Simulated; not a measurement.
A set of 12 reactions (group exchange), with CCSD(T)/CBS values in kJ/mol:

```json
{"reaction": "`[F][Ga]([SH])[Br]` + CH₄ → `[CH3][Ga]([SH])[Br]` + H–F", "ΔE": "74.1"}
{"reaction": "`FC(F)(F)C(F)(F)C(F)(F)F` + `FC(F)F` → `FC(F)(F)C(F)(F)C(F)(F)C(F)(F)F` + H–F", "ΔE": "19.6"}
{"reaction": "`O=[CH][GaH][SiH3]` + `C#C[O][SbH2]` → `[SiH3][GaH][O][SbH2]` + `C#CC=O`", "ΔE": "-173.9"}
{"reaction": "`[OH][Ga]([SiH3])[GaH2]` + `C=C` → `C=[CH][Ga]([OH])[SiH3]` + `[GaH3]`", "ΔE": "44.1"}
{"reaction": "`[SiH3]C[SiH](Cl)Cl` + `C=C[SiH2]Cl` → `[SiH3]/C=C/[SiH2]Cl` + `C[SiH](Cl)Cl`", "ΔE": "4.6"}
{"reaction": "`[CH3][In]([CH3])[SeH]` + `C#CC(=C)C` → `C#[C][In]([CH3])[CH3]` + `C=C(C)[SeH]`", "ΔE": "122.2"}
{"reaction": "`CB[SiH](C)Cl` + SiH₄ → `C[SiH](Cl)B[SiH3]` + CH₄", "ΔE": "14.0"}
{"reaction": "`CC(C)CC(=O)c1ccccc1` + `[Cl][SnH]([Cl])[Cl]` → `CC(C)[CH2][Sn]([Cl])([Cl])[Cl]` + `O=Cc1ccccc1`", "ΔE": "-30.3"}
{"reaction": "`CO[Si](O)(F)Cl` + BH₃ → `B[Si](O)(F)OC` + HCl", "ΔE": "124.2"}
{"reaction": "`[F][Ti]([Cl])([Cl])[SeH]` + `C#C` → `C#[C][Ti]([F])([Cl])[Cl]` + H₂Se", "ΔE": "80.7"}
{"reaction": "`[NH2][Zn][CH2][TeH]` + `C[SiH](O)F` → `C[Si](O)(F)[TeH]` + `[CH3][Zn][NH2]`", "ΔE": "-92.7"}
{"reaction": "`CC#CB(O)[SiH3]` + `C=O` → `O=CB(O)[SiH3]` + `C#CC`", "ΔE": "48.7"}
```

Program: an electronic-structure code. Geometries: PBE0-D4/def2-TZVP. ΔE: electronic, gas phase. CBS: MP2 limit from def2 TZ/QZ plus the TZ coupled-cluster correction, frozen cores. This one scheme is used for every species. DFT in def2-TZVPP. B3LYP here is the variant with VWN-RPA as its local correlation; programs differ in this. def2 core potentials past Kr. For Br, Ga, In, Sb, Se, Sn, Te, Ti outer-core shells are correlated without core-valence functions, which leaves a few kJ/mol of doubt a bond. Scalar relativity is left out up to krypton. Each species was taken in one conformer, which may not be the lowest.

Task: Give the mean, mean absolute and largest difference (level minus CCSD(T)/CBS, kJ/mol) for: PBE-D4, r2SCAN-D4, ωB97M-V, B2PLYP, r2SCAN, PBE0, B3LYP, MP2/def2-TZVPP, CCSD(T)/def2-TZVPP, HF/def2-QZVPP, MP2/def2-QZVPP, SCS-MP2/def2-QZVPP, HF/CBS(def2), CCSD/CBS(def2). (Estimate.)

Result: The calculation gave: 
```json
{"level": "PBE-D4", "mean": "2.8", "mean absolute": "8.6", "largest": "24.5"}
{"level": "r2SCAN-D4", "mean": "4.2", "mean absolute": "7.0", "largest": "16.2"}
{"level": "ωB97M-V", "mean": "2.8", "mean absolute": "5.7", "largest": "15.0"}
{"level": "B2PLYP", "mean": "4.7", "mean absolute": "5.6", "largest": "17.3"}
{"level": "r2SCAN", "mean": "4.6", "mean absolute": "7.3", "largest": "17.3"}
{"level": "PBE0", "mean": "4.8", "mean absolute": "8.6", "largest": "23.7"}
{"level": "B3LYP", "mean": "6.6", "mean absolute": "10.0", "largest": "25.1"}
{"level": "MP2/def2-TZVPP", "mean": "0.6", "mean absolute": "5.1", "largest": "-8.8"}
{"level": "CCSD(T)/def2-TZVPP", "mean": "0.1", "mean absolute": "3.7", "largest": "-9.1"}
{"level": "HF/def2-QZVPP", "mean": "9.6", "mean absolute": "14.2", "largest": "38.3"}
{"level": "MP2/def2-QZVPP", "mean": "0.7", "mean absolute": "4.8", "largest": "9.9"}
{"level": "SCS-MP2/def2-QZVPP", "mean": "1.5", "mean absolute": "4.9", "largest": "9.1"}
{"level": "HF/CBS(def2)", "mean": "9.7", "mean absolute": "14.3", "largest": "38.3"}
{"level": "CCSD/CBS(def2)", "mean": "0.7", "mean absolute": "1.7", "largest": "-6.0"}
```

The largest T1 diagnostic in the set is 0.024, for `[F][Ti]([Cl])([Cl])[SeH]` (customary mark 0.02).

CCSD(T)/CBS is a level of theory with its own doubt, and the functionals carry their triple-zeta basis error, so these figures describe this set and don't rank the functionals.

Wall-clock times of runs on species here (2 to 26 atoms): PBE-D4/def2-TZVPP single point (46 runs), 0.2 to 19 s each on 2 to 5 threads, plus one NVIDIA H100 GPU for 5 of the runs; r2SCAN-D4/def2-TZVPP single point (46 runs), 0.5 to 12 s each on 2 to 5 threads, plus one NVIDIA H100 GPU for 5 of the runs; CCSD(T)/def2-QZVPP single point (11 runs), 0.75 to 44 s each on 2 to 4 threads, plus one NVIDIA H100 GPU for one of the runs; wB97M-V/def2-TZVPP single point (46 runs), 0.55 to 22 s each on 2 to 5 threads, plus one NVIDIA H100 GPU for 5 of the runs; PBE0-D4/def2-TZVP relaxation (46 runs), 0.65 s to 3.7 min each on 2 to 5 threads, plus one NVIDIA H100 GPU for 5 of the runs; PBE0-D4/def2-TZVP vibrational analysis (40 runs), 1.2 s to 4.1 min each on 2 to 4 threads, plus one NVIDIA H100 GPU for 2 of the runs. They ran on various AMD EPYC, Arm Neoverse and Intel Xeon processors (where recorded). Some hosts and some GPUs were shared, so the times are rough. The program was a development build.
